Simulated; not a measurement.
A set of 12 reactions (ligand exchange), with CCSD(T)/CBS values in kJ/mol:

```
                                                                       reaction      ΔE
                              `F[CH2][AlH2]` + `N=CS` → `[AlH2]/[N]=C\S` + `CF`  -118.3
`O=C1C[SiH]1[SiH3]` + `[CH3][AlH][SH]` → `[CH3][AlH][S][SiH3]` + `O=C1C[SiH2]1`   -47.9
      `[Cl][Hf]([Cl])([Cl])[Br]` + `C[SeH]` → `C[Se][Hf]([Cl])([Cl])[Cl]` + HBr    58.6
         `C[SiH](O)[SnH3]` + `O[SiH](O)F` → `C[Si@H](O)O[Si@@H](O)F` + `[SnH4]`  -119.5
                                     `FBBCl` + `C#C[SeH]` → `C#C[Se]BF` + `BCl`  -100.0
                                        `BC(Cl)CC` + `BNC` → `BN(B)C` + `CCCCl`   -84.8
            `[NH2][Ga]([SH])[SiH2]F` + NH₃ → `[NH2][Ga]([NH2])[SH]` + `F[SiH3]`   -19.6
          `CS[SiH2][SiH2]N` + `N[SiH](O)Cl` → `N[SiH2]O[SiH](N)Cl` + `CS[SiH3]`  -127.9
                           `C[SiH](S)N[SiH3]` + HCl → `C[SiH](S)Cl` + `N[SiH3]`   -32.0
               `CC#[C][GeH2][OH]` + `N[SiH3]` → `[OH][GeH2][NH][SiH3]` + `C#CC`    -7.7
                          `[NH2][AlH][BH]F` + CH₃NH₂ → `C[NH][AlH][NH2]` + `BF`  -127.6
                                `CC[SiH](Cl)Cl` + CH₃OH → `CC[SiH](Cl)OC` + HCl    -7.7
```

Program: an electronic-structure code. Geometries: PBE0-D4/def2-TZVP. ΔE: electronic, gas phase. CCSD(T)/CBS adds triple-zeta CCSD(T) − MP2 to the extrapolated MP2 energy (def2 sets, frozen cores). This one scheme is used for every species. DFT in def2-TZVPP. B3LYP here is the variant with VWN-RPA as its local correlation; programs differ in this. Elements past krypton have def2 core potentials. For Br, Ga, Ge, Hf, Se, Sn outer-core shells are correlated without core-valence functions, which leaves a few kJ/mol of doubt a bond. Scalar relativity is left out up to krypton. Each species was taken in one conformer, which may not be the lowest. Close contacts that the SMILES don't draw, and that count in the energies: Cl···B 2.13 Å in `BC(Cl)CC`.

Task: Give the mean, mean absolute and largest difference (level minus CCSD(T)/CBS, kJ/mol) for: PBE-D4, r2SCAN-D4, PBE0-D4, B3LYP-D4, ωB97M-V, PBE, r2SCAN, PBE0, B3LYP, CCSD(T)/def2-TZVPP, MP2/def2-QZVPP, SCS-MP2/def2-QZVPP, HF/CBS(def2), MP2/CBS(def2). (An estimate is asked.)

Result: the program gave:
```json
{"level": "PBE-D4", "mean": "10.3", "mean absolute": "11.6", "largest": "25.4"}
{"level": "r2SCAN-D4", "mean": "2.1", "mean absolute": "4.7", "largest": "10.8"}
{"level": "PBE0-D4", "mean": "6.8", "mean absolute": "7.5", "largest": "16.8"}
{"level": "B3LYP-D4", "mean": "0.6", "mean absolute": "3.1", "largest": "10.1"}
{"level": "ωB97M-V", "mean": "0.0", "mean absolute": "3.3", "largest": "-8.9"}
{"level": "PBE", "mean": "11.5", "mean absolute": "13.4", "largest": "25.1"}
{"level": "r2SCAN", "mean": "2.4", "mean absolute": "5.0", "largest": "10.5"}
{"level": "PBE0", "mean": "7.8", "mean absolute": "9.5", "largest": "16.5"}
{"level": "B3LYP", "mean": "2.4", "mean absolute": "5.0", "largest": "12.9"}
{"level": "CCSD(T)/def2-TZVPP", "mean": "-0.6", "mean absolute": "2.4", "largest": "-8.0"}
{"level": "MP2/def2-QZVPP", "mean": "-4.6", "mean absolute": "5.2", "largest": "-12.0"}
{"level": "SCS-MP2/def2-QZVPP", "mean": "-4.8", "mean absolute": "5.4", "largest": "-11.2"}
{"level": "HF/CBS(def2)", "mean": "-8.1", "mean absolute": "14.6", "largest": "-31.5"}
{"level": "MP2/CBS(def2)", "mean": "-4.1", "mean absolute": "5.3", "largest": "-11.7"}
```

The largest T1 diagnostic in the set is 0.017, for `O=C1C[SiH]1[SiH3]` (customary mark 0.02).

CCSD(T)/CBS is a level of theory with its own doubt, and the functionals carry their triple-zeta basis error, so these figures describe this set and don't rank the functionals.

Wall-clock times of runs on species here (2 to 15 atoms): PBE-D4/def2-TZVPP single point (46 runs), 0.25 to 33 s each on 2 to 4 threads, plus one NVIDIA H100 GPU for 5 of the runs; r2SCAN-D4/def2-TZVPP single point (46 runs), 0.6 to 60 s each on 2 to 4 threads, plus one NVIDIA H100 GPU for 5 of the runs; B97M-V/def2-TZVPP single point (36 runs), 0.7 s to 3.9 min each on 2 to 4 threads, plus one NVIDIA H100 GPU for one of the runs; CCSD(T)/def2-QZVPP single point (14 runs), 0.95 to 87 s each on 2 to 4 threads, plus one NVIDIA H100 GPU for 5 of the runs; MP2/def2-QZVPP single point (31 runs), 3.5 to 92 s each on 2 to 4 threads, plus one NVIDIA H100 GPU for 7 of the runs; PBE0-D4/def2-TZVP vibrational analysis (33 runs), 1.5 s to 3.3 min each on 2 to 4 threads. They ran on various AMD EPYC, Arm Neoverse and Intel Xeon processors (where recorded). Some hosts and some GPUs were shared, so the times are rough. The program was a development build.
